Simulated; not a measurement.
The numbers below are computed, except where a source is named.
Problem. Species: U16+. Configuration: [Xe] 4f14 5d7.75 6p0.25 (fractional occupations, a model configuration). Code: a radial shooting solver on a logarithmic mesh with Libxc functionals. Model: Dirac Kohn-Sham, Wu-Cohen GGA, spin-unpolarised, spherical densities, point nucleus; open shells are shared between the two j in proportion to 2j + 1. Some entries of the table are withheld. Estimate them.

orbital       occ.  eigenvalue (hartree)  <r> (bohr)  <r^2> (bohr^2)
1s1/2            2                   (1)     0.01364       0.0002614
2s1/2            2             -805.9087     0.05649        0.003852
2p1/2            2             -777.3859         (2)        0.002656
2p3/2            4             -636.6202         (3)        0.003821
3s1/2            2             -211.5495      0.1471         0.02492
3p1/2            2             -198.6199      0.1382         0.02240
3p3/2            4             -166.1714      0.1566         0.02852
3d3/2            4                   (4)      0.1350         0.02140
3d5/2            6                   (5)      0.1405         0.02302
4s1/2            2             -61.86699      0.3195             (6)
4p1/2            2             -56.04637      0.3178          0.1151
4p3/2            4             -47.55650      0.3542          0.1425
4d3/2            4             -38.30329      0.3506          0.1416
4d5/2            6             -36.73887      0.3615          0.1503
4f5/2            6             -24.58460      0.3497          0.1430
4f7/2            8             -24.17453      0.3550          0.1472
5s1/2            2             -21.68775      0.6558          0.4799
5p1/2            2             -19.38381      0.6785          0.5155
5p3/2            4             -17.23990      0.7471          0.6239
5d3/2          3.1             -13.76936      0.8095          0.7374
5d5/2         4.65             -13.41822      0.8298          0.7742
6p1/2    0.0833333              -9.48713       1.285           1.832
6p3/2     0.166667              -8.78257       1.385           2.128

Solution. 
(1) 1s1/2 eigenvalue (hartree): -4267.610
(2) 2p1/2 <r> (bohr): 0.04576
(3) 2p3/2 <r> (bohr): 0.05599
(4) 3d3/2 eigenvalue (hartree): -145.7583
(5) 3d5/2 eigenvalue (hartree): -139.1775
(6) 4s1/2 <r^2> (bohr^2): 0.1154

Run time: the run behind this took 0.18 s (wall time) on one thread of Arm Neoverse V2. The host was shared with other jobs, which can slow a run.
